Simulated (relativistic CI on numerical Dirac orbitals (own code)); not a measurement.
**Electric-dipole lines of No70+**

Method of calculation: Dirac-Coulomb-Breit CI, KLI orbitals optimised for each configuration, a model potential for QED, unscaled Slater integrals (own radial code, finite nucleus).

CI space (outside the closed core [Ar] 3d10): 4s²4p², 4s²4p4d, 4s4p³, 4s²4d², 4p⁴, 4s²4p4f, 4s4p²4d, 4s²4f², 4s4p²4f, 4p²4d², 4s²4d4f, 4s4p4d², 4p³4d, 4p²4f², 4s4p4d4f, 4p³4f. Levels of other configurations are missing.

| λ vac (Å) | Lower | Upper | A (s⁻¹) | log gf | S velocity/length |
| --- | --- | --- | --- | --- | --- |
| 14.679 | 4s²4p4d ³F°2 [6] | 4s²4d² ³F2 [58] | 1.39e+13 | 0.35 | 1.01 |
| 14.808 | 4s4p²4d ³D1 [10] | 4s4p4d² ³D°1 [92] | 2.28e+13 | 0.35 | 0.98 |
| 14.839 | 4s4p²4d ³D2 [11] | 4s4p4d² ³D°2 [93] | 2.49e+13 | 0.61 | 0.97 |
| 14.857 | 4s²4p² ³P0 [1] | 4s²4p4d ³D°1 [7] | 2.30e+13 | 0.36 | 1.02 |
| 14.892 | 4s²4p² ³P1 [2] | 4s²4p4d ³P°1 [29] | 1.53e+13 | 0.18 | 1.01 |
| 14.916 | 4s4p³ ¹P°1 [5] | 4s4p²4d ³F2 [52] | 1.26e+13 | 0.32 | 1.02 |
| 14.950 | 4s²4p² ³P1 [2] | 4s²4p4d ³D°2 [26] | 7.75e+12 | 0.11 | 1.02 |
| 14.958 | 4s²4p4f ³D3 [18] | 4s²4d4f ³F°3 [170] | 1.31e+13 | 0.49 | 1.00 |
| 14.959 | 4s²4p4f ³G4 [19] | 4s²4d4f ³H°5 [171] | 1.52e+13 | 0.75 | 1.05 |
| 14.964 | 4s4p³ ³P°2 [4] | 4s4p²4d ³D2 [48] | 1.73e+13 | 0.46 | 1.02 |
| 14.965 | 4s4p³ ¹P°1 [5] | 4s4p²4d ³D1 [51] | 2.16e+13 | 0.34 | 1.02 |
| 15.034 | 4s4p³ ³P°2 [4] | 4s4p²4d ³D3 [46] | 9.73e+12 | 0.36 | 1.02 |
| 15.034 | 4s²4p² ¹D2 [3] | 4s²4p4d ³F°3 [27] | 1.33e+13 | 0.50 | 1.02 |
| 15.068 | 4s²4p² ¹D2 [3] | 4s²4p4d ³D°2 [26] | 1.17e+13 | 0.30 | 1.02 |
| 15.082 | 4s²4p4f ³G3 [16] | 4s²4d4f ³H°4 [154] | 1.66e+13 | 0.71 | 1.04 |
| 15.186 | 4s²4p4d ³F°3 [9] | 4s²4d² ¹G4 [77] | 1.08e+13 | 0.53 | 1.02 |
| 15.269 | 4s²4p4d ³D°1 [7] | 4s²4d² ³F2 [58] | 1.80e+13 | 0.50 | 1.02 |
| 16.423 | 4s²4p4d ³F°3 [9] | 4s4p²4d ¹F3 [70] | 7.17e+12 | 0.31 | 1.01 |
| 16.444 | 4s²4p4d ³F°2 [6] | 4s4p²4d ³G3 [50] | 8.18e+12 | 0.37 | 1.02 |
| 16.472 | 4s²4p² ¹D2 [3] | 4s4p³ ³S°1 [25] | 1.03e+13 | 0.10 | 1.00 |
| 16.486 | 4s²4p4d ³F°3 [27] | 4s4p²4d ³F3 [186] | 1.49e+13 | 0.63 | 1.01 |
| 16.544 | 4s²4p² ¹D2 [3] | 4s4p³ ¹D°2 [24] | 1.13e+13 | 0.36 | 1.00 |
| 16.575 | 4s²4p4f ³D3 [18] | 4s4p²4f ³F°4 [149] | 8.74e+12 | 0.51 | 1.04 |
| 16.632 | 4s²4p4d ³D°1 [7] | 4s4p²4d ³F2 [52] | 1.20e+13 | 0.39 | 1.02 |
| 16.634 | 4s²4p4f ³G4 [19] | 4s4p²4f ³G°5 [147] | 7.11e+12 | 0.51 | 1.04 |
| 16.775 | 4s²4p4d ³F°3 [9] | 4s4p²4d ³F4 [65] | 5.58e+12 | 0.33 | 1.02 |
| 16.799 | 4s²4p4d ³P°2 [8] | 4s4p²4d ³D3 [64] | 9.90e+12 | 0.47 | 1.02 |
| 31.912 | 4s²4p² ³P2 [13] | 4s²4p4d ³D°3 [37] | 2.73e+12 | 0.46 | 1.01 |
| 32.692 | 4s²4p² ³P1 [2] | 4s²4p4d ³P°2 [8] | 1.38e+12 | 0.04 | 1.01 |
| 33.095 | 4s²4p² ¹D2 [3] | 4s²4p4d ³F°3 [9] | 1.23e+12 | 0.15 | 1.01 |

Terms are leading LS components. Brackets give the number of a level in order of energy, since labels repeat. The list gives strong lines, with weight on those to low levels, among the lowest 200 of 878 levels, so that lines to higher ones, which can be the strongest, are missing. Levels whose partners in the same complex of configurations lie outside the list can be far off, and so can their lines. Rates are taken at the computed energies, electric ones in the length gauge. A velocity-to-length ratio far from 1 marks an uncertain rate.

At this charge energies of transitions that change n are usually good to better than 1 %, and those within a shell (Δn = 0) to a few per cent.

From the table, what is the radiative lifetime of 4s²4d² ³F2?

The listed rates from this level add up to about 3.19e+13 s⁻¹, 99 % of its decay; with all channels τ = 3.12e-14 s.

LS names give the leading component of a level, which can be under half, so a name can repeat, a term be missing and a line seem to break the LS rules.

Time and hardware: the run behind this needed 0.9 s on one thread (processor not recorded).
